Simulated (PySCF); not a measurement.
PySCF input for BH2Cl, SMILES BCl, B3LYP/pcJ-1. Geometry optimised at B3LYP-D3(BJ)/def2-TZVP.

```python
import numpy as np
from pyscf import gto, scf, dft
from pyscf.prop.ssc import rks as ssc

mol = gto.M(
    atom='''
    B     0.00000000    0.00000000    1.18749481
    H     0.00000000   -1.04560019    1.74590229
    H     0.00000000    1.04560019    1.74590229
    Cl    0.00000000    0.00000000   -0.55466345
    ''',
    basis='pcJ-1',
    charge=0,
    spin=0,
    max_memory=1600,
    verbose=3,
)
mf = dft.RKS(mol, xc='b3lyp')
mf.grids.level = 3
mf.conv_tol = 1e-10
mf.max_cycle = 100
mf.kernel()
j = ssc.SSC(mf)
j.with_fcsd = True
j.max_cycle_cphf = 80
j.conv_tol = 1e-7
e11 = j.kernel()
```

Log of the run:

```
converged SCF energy = -483.385254660324
Reduced spin-spin coupling constant K (Hz)
               #0        #1        #2        #3
        0 B    0.00000
        1 H   16.73902   0.00000
        2 H   16.73905   0.52835   0.00000
        3 Cl -30.72953   1.84048   1.84047   0.00000
Spin-spin coupling constant J (Hz)
               #0        #1        #2        #3
        0 B    0.00000
        1 H  167.59072   0.00000
        2 H  167.59102  16.48449   0.00000
        3 Cl -30.17956   5.63277   5.63275   0.00000
```

The calculation finished and met its thresholds.

Cost: around 9 core-seconds (rough).
